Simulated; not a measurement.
Consider the redistribution: `CNBCN` + `F/C=[CH]\[GeH2][F]` → `NCB/C=C/F` + `C[NH][GeH2][F]`.

Calculated with an electronic-structure code (gas phase, PBE0-D4/def2-TZVP geometries, no zero-point term in ΔE). CCSD(T)/CBS is the MP2 limit (def2-TZVPP, def2-QZVPP) plus CCSD(T) − MP2 in def2-TZVPP, frozen cores. Double bonds are as drawn, so ΔE can hold a change between cis and trans. Functionals use def2-TZVPP. B3LYP here is the variant with VWN-RPA as its local correlation; programs differ in this. For Ge outer-core shells are correlated without core-valence functions, which leaves a few kJ/mol of doubt a bond. Scalar relativity is left out up to krypton. Each species was taken in one conformer, which may not be the lowest.

```json
{"level": "r2SCAN-D4", "ΔE (kcal/mol)": "19.0", "difference from CCSD(T)/CBS": "-0.8"}
{"level": "PBE0-D4", "ΔE (kcal/mol)": "19.6", "difference from CCSD(T)/CBS": "-0.2"}
{"level": "B3LYP-D4", "ΔE (kcal/mol)": "19.6", "difference from CCSD(T)/CBS": "-0.2"}
{"level": "ωB97X-V", "ΔE (kcal/mol)": "19.3", "difference from CCSD(T)/CBS": "-0.5"}
{"level": "B2PLYP", "ΔE (kcal/mol)": "19.5", "difference from CCSD(T)/CBS": "-0.3"}
{"level": "PBE", "ΔE (kcal/mol)": "19.4", "difference from CCSD(T)/CBS": "-0.4"}
{"level": "r2SCAN", "ΔE (kcal/mol)": "19.0", "difference from CCSD(T)/CBS": "-0.8"}
{"level": "PBE0", "ΔE (kcal/mol)": "19.6", "difference from CCSD(T)/CBS": "-0.2"}
{"level": "B3LYP", "ΔE (kcal/mol)": "19.6", "difference from CCSD(T)/CBS": "-0.2"}
{"level": "HF/def2-TZVPP", "ΔE (kcal/mol)": "18.1", "difference from CCSD(T)/CBS": "-1.7"}
{"level": "MP2/def2-TZVPP", "ΔE (kcal/mol)": "19.6", "difference from CCSD(T)/CBS": "-0.2"}
{"level": "CCSD/def2-TZVPP", "ΔE (kcal/mol)": "20.2", "difference from CCSD(T)/CBS": "0.4"}
{"level": "SCS-MP2/def2-QZVPP", "ΔE (kcal/mol)": "19.3", "difference from CCSD(T)/CBS": "-0.5"}
{"level": "HF/CBS(def2)", "ΔE (kcal/mol)": "17.9", "difference from CCSD(T)/CBS": "-1.9"}
{"level": "MP2/CBS(def2)", "ΔE (kcal/mol)": "19.2", "difference from CCSD(T)/CBS": "-0.6"}
{"level": "CCSD/CBS(def2)", "ΔE (kcal/mol)": "19.8", "difference from CCSD(T)/CBS": "0.0"}
{"level": "CCSD(T)/CBS", "ΔE (kcal/mol)": "19.8", "difference from CCSD(T)/CBS": "0"}
```

Largest T1 diagnostic among the species: 0.012.

In def2-TZVPP, CCSD(T) changes the Hartree–Fock value by +2.1 kcal/mol (the triples alone add +0.0 kcal/mol) and MP2 changes it by +1.5 kcal/mol.

CCSD(T)/CBS has its own doubt, a few kJ/mol and more with outer-core shells, so smaller differences from it don't rank the levels.

Wall times of runs on species here (9 to 14 atoms): PBE0-D4/def2-TZVPP single point (4 runs), 2.2 to 3.3 s each; B3LYP-D4/def2-TZVPP single point (4 runs), 3.5 to 4.8 s each; wB97X-V/def2-TZVPP single point (4 runs), 6.5 to 8 s each; MP2/def2-QZVPP single point (4 runs), 22 to 30 s each; PBE0-D4/def2-TZVP vibrational analysis, 1.9 min; CCSD(T)/def2-TZVPP single point (4 runs), 2.3 to 5.6 min each. They ran on 4 threads of Arm Neoverse V1 or Arm Neoverse V2. The hosts were shared, and the program was a development build.
